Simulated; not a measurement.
Co(trop)3 (C21H15CoO6), relaxed as a singlet with RKS r2SCAN-D4/def2-SVP, starting from the GFN2-xTB geometry. Force threshold 0.03 eV/Å.

Single mean-field runs in def2-SVP are fitted with def2-universal-jkfit. The restricted singlet is unstable towards broken spin symmetry in Hartree–Fock (as tested in another run); at r2SCAN-D4/def2-SVP this wasn't settled.

Start:

```xyz
43

Co    0.0077   -0.0070    0.0013
O     0.5568   -1.0027    1.4704
C     0.4420   -0.3841    2.5852
C     0.8418   -1.0256    3.7691
C     0.8032   -0.5676    5.0692
C     0.3512    0.6472    5.5661
C    -0.1731    1.7216    4.8603
C    -0.3737    1.8683    3.5039
C    -0.1120    0.9651    2.4610
O    -0.3701    1.3110    1.2557
H     1.2349   -2.0212    3.6058
H     1.1783   -1.2617    5.8121
H     0.4160    0.7729    6.6393
H    -0.4662    2.5731    5.4633
H    -0.7966    2.8052    3.1638
O     0.3541   -1.3722   -1.2108
C    -0.6250   -2.1814   -1.3699
C    -0.4808   -3.2677   -2.2482
C    -1.3895   -4.2485   -2.5852
C    -2.6979   -4.4272   -2.1566
C    -3.4192   -3.6538   -1.2574
C    -3.0340   -2.5293   -0.5584
C    -1.8069   -1.8466   -0.5741
O    -1.6575   -0.8136    0.1673
H     0.4964   -3.3172   -2.7122
H    -1.0289   -4.9863   -3.2923
H    -3.2208   -5.2774   -2.5754
H    -4.4351   -3.9840   -1.0741
H    -3.7650   -2.0821    0.1035
O     1.6666    0.7963   -0.2340
C     1.7003    1.6370   -1.1987
C     2.9023    2.3052   -1.4840
C     3.1724    3.2462   -2.4551
C     2.3307    3.7960   -3.4125
C     0.9882    3.5209   -3.6349
C     0.1513    2.6421   -2.9803
C     0.4241    1.7880   -1.8994
O    -0.5103    1.0424   -1.4417
H     3.7174    2.0181   -0.8315
H     4.1927    3.6113   -2.4705
H     2.7776    4.5312   -4.0694
H     0.5299    4.0763   -4.4449
H    -0.8732    2.5821   -3.3258
```

(1) Estimate the energy that the relaxation releases and the steps that it takes.

(2) Does the start keep its bonding and symmetry?

(3) Predict the relaxed structure.

Results:

(1) 0.16 eV, in 4 steps; 18 s on 4 threads of AMD EPYC 7R13 on a shared host and a share (37 GiB) of an NVIDIA H100 80GB HBM3. No frequencies were taken in this run, so the end may be a saddle point.

(2) By distances, no bond broke or formed. The bond that changes most is Co1–O2, from 1.86 to 1.88 Å (atoms count from 1). Point group D3 at the start, D3 at the end, both within 0.05 Å; within 0.015 Å the end is C2.

(3) 
```xyz
43

Co    0.004   -0.005    0.001
O     0.591   -1.011    1.474
C     0.452   -0.384    2.588
C     0.850   -1.019    3.785
C     0.808   -0.566    5.101
C     0.355    0.653    5.616
C    -0.175    1.728    4.894
C    -0.384    1.867    3.524
C    -0.126    0.967    2.466
O    -0.410    1.323    1.264
H     1.251   -2.024    3.612
H     1.188   -1.279    5.842
H     0.423    0.780    6.701
H    -0.471    2.597    5.492
H    -0.817    2.810    3.175
O     0.378   -1.396   -1.204
C    -0.620   -2.189   -1.368
C    -0.486   -3.284   -2.250
C    -1.399   -4.276   -2.599
C    -2.718   -4.471   -2.173
C    -3.436   -3.683   -1.267
C    -3.046   -2.540   -0.573
C    -1.818   -1.842   -0.581
O    -1.693   -0.795    0.153
H     0.505   -3.328   -2.715
H    -1.023   -5.012   -3.318
H    -3.244   -5.332   -2.595
H    -4.463   -4.011   -1.068
H    -3.784   -2.082    0.094
O     1.694    0.777   -0.245
C     1.708    1.632   -1.205
C     2.913    2.306   -1.503
C     3.193    3.260   -2.478
C     2.355    3.827   -3.445
C     1.000    3.548   -3.654
C     0.155    2.668   -2.982
C     0.416    1.802   -1.896
O    -0.539    1.076   -1.436
H     3.734    2.005   -0.844
H     4.228    3.618   -2.483
H     2.809    4.568   -4.110
H     0.525    4.104   -4.470
H    -0.884    2.612   -3.321
```
Bond lengths: 21 × C–C 1.39 to 1.47 Å; 6 × C–O 1.29 Å; 6 × Co–O 1.88 Å; 15 × C–H 1.09 to 1.10 Å.
